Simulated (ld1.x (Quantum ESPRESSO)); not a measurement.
Building the PAW potential for germanium (Ge) (PBE, scalar-relativistic).

ld1.x (Quantum ESPRESSO) 7.5 was run on this input:

```
&input
   title='Ge', zed=32., rel=1, dft='PBE', iswitch=3,
   config='[Ar] 3d10 4s2 4p2',
   nld=3, rlderiv=2.15, eminld=-4.0, emaxld=5.0, deld=0.02
 /
 &inputp
   pseudotype=3, lpaw=.true., tm=.true., lloc=-1, rcloc=1.10,
   nlcc=.true., new_core_ps=.true., rcore=0.50,
   which_augfun='BESSEL', rmatch_augfun=0.75,
   file_pseudopw='Ge.UPF', file_wfcaegen='ae.wfc', file_wfcncgen='nc.wfc', file_beta='beta', file_chi='chi', file_wfcusgen='us.wfc'
 /
6
4S  1  0   2.00   0.00  0.85  0.85  0.0
4S  1  0   0.00   0.30  0.85  0.85  0.0
4P  2  1   2.00   0.00  1.70  1.95  0.0
4P  2  1   0.00   3.10  1.70  1.95  0.0
3D  3  2  10.00   0.00  1.20  1.35  0.0
3D  3  2   0.00   2.30  1.20  1.35  0.0
 &test
   configts(1)='3d10 4s2 4p2'
 /
```

Command:

```bash
ld1.x < Ge.in > Ge.out
```

Resulting log (shortened: banner, matrices, multipoles, cross overlaps and the repeated all-electron block are left out):

```
[... start of the log left out ...]
     normalization and overlap integrals

     s(1S/1S) =  1.000000  <r> =   0.0470  <r2> =    0.0030  r(max) =   0.0309
     s(2S/2S) =  1.000000  <r> =   0.2100  <r2> =    0.0520  r(max) =   0.1754
     s(2P/2P) =  1.000000  <r> =   0.1837  <r2> =    0.0414  r(max) =   0.1418
     s(3S/3S) =  1.000000  <r> =   0.6242  <r2> =    0.4495  r(max) =   0.5402
     s(3P/3P) =  1.000000  <r> =   0.6470  <r2> =    0.4929  r(max) =   0.5402
     s(3D/3D) =  1.000000  <r> =   0.7365  <r2> =    0.6969  r(max) =   0.5012
     s(4S/4S) =  1.000000  <r> =   2.1162  <r2> =    5.1841  r(max) =   1.7494
     s(4P/4P) =  1.000000  <r> =   2.8993  <r2> =   10.0650  r(max) =   2.2184

     ------------------------ End of All-electron run ------------------------

     --------------------- Generating PAW atomic setup --------------------

      Generating local potential from pseudized AE potential:
      Matching radius rcloc =   1.1000

      Local pseudo, rcloc= 1.088 Estimated cut-off energy=    20.83 Ry

      Computing core charge for nlcc:

       r > 0.50 : true rho core
      Core charge pseudized with two Bessel functions
      Integrated core pseudo-charge :   9.00
      Wfc-us  4P rcutus= 1.933  Estimated cut-off energy=    19.58 Ry
      Wfc-us  4P rcutus= 1.933  Estimated cut-off energy=    28.01 Ry
      Wfc-us  3D rcutus= 1.362  Estimated cut-off energy=    64.14 Ry
      Wfc-us  3D rcutus= 1.362  Estimated cut-off energy=    53.82 Ry

 %%%%%%%%%%%%%%%%%%%%%%%%%%%%%%%%%%%%%%%%%%%%%%%%%%%%%%%%%%%%%%%%%%%%%%%%%%%%%%
     Error in routine invmat (1):
     error in DGETRF
 %%%%%%%%%%%%%%%%%%%%%%%%%%%%%%%%%%%%%%%%%%%%%%%%%%%%%%%%%%%%%%%%%%%%%%%%%%%%%%

     stopping ...
```

The run stopped because a PAW channel has rcut = rcutus, so it is not pseudised and its block of the matrix B = ⟨φ|χ⟩ is zero.

The run took about 0.12 s on one core of a shared server CPU.
